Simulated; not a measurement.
Reactions of C2H7AlSe, SMILES `C[CH2][AlH][SeH]`.

Calculated with an electronic-structure code (gas phase, PBE0-D4/def2-TZVP geometries, no zero-point term in ΔE). CCSD(T)/CBS is the MP2 limit (def2-TZVPP, def2-QZVPP) plus CCSD(T) − MP2 in def2-TZVPP, frozen cores. This one scheme is used for every species. Functionals use def2-TZVPP. def2 core potentials past Kr. For Ge, Se, Te outer-core shells are correlated without core-valence functions, which leaves a few kJ/mol of doubt a bond. Scalar relativity is left out up to krypton. One conformer a species, not always the lowest.

```
                                                                       reaction  PBE-D4 (kcal/mol)  ωB97M-V (kcal/mol)  CCSD(T)/CBS(def2) (kcal/mol)
      `C[CH2][AlH][SeH]` + `C[SiH](F)Cl` → `C[Si](F)(Cl)[SeH]` + `C[CH2][AlH2]`               16.2                16.7                          17.6
`C[CH2][AlH][SeH]` + `[OH][GeH2][TeH]` → `C[CH2][AlH][TeH]` + `[OH][GeH2][SeH]`                1.3                 1.5                           1.3
                        `C[CH2][AlH][SeH]` + `CCl` → `Cl[CH2][AlH][SeH]` + `CC`               -1.6                -1.3                          -1.5
           `C[CH2][AlH][SeH]` + `N[SiH2]S` → `C[CH2][AlH][SH]` + `N[SiH2][SeH]`               -0.1                 0.3                           0.4
      `C[CH2][AlH][SeH]` + `C[BH][GeH3]` → `C[B]([GeH3])[SeH]` + `C[CH2][AlH2]`                7.8                 9.7                           9.1
      `C[CH2][AlH][SeH]` + `CSC#[C][AlH2]` → `CSC#C[SeH]` + `C[CH2][AlH][AlH2]`               52.6                60.0                          59.1
                   `C[CH2][AlH][SeH]` + `F[SiH3]` → `[AlH2][SeH]` + `CC[SiH2]F`               -2.0                -2.4                          -1.9
                   `C[CH2][AlH][SeH]` + `OC(=S)S` → `CCOC(=S)S` + `[AlH2][SeH]`               19.0                19.3                          18.8
  `C[CH2][AlH][SeH]` + `[AlH2][Se][SiH3]` → `[AlH2][AlH][SeH]` + `CC[Se][SiH3]`               35.8                41.5                          38.8
```

Largest T1 diagnostic: 0.017, for `OC(=S)S`.

Wall-clock times of runs on species here (5 to 12 atoms): PBE-D4/def2-TZVPP single point (26 runs), 0.65 to 7 s each on 2 to 4 threads, plus one NVIDIA H100 GPU for one of the runs; PBE0-D4/def2-TZVP vibrational analysis (21 runs), 7.5 s to 6.4 min each on 2 to 4 threads, plus one NVIDIA H100 GPU for one of the runs. They ran on various AMD EPYC and Arm Neoverse processors (where recorded). Some hosts and some GPUs were shared, so the times are rough. The program was a development build.
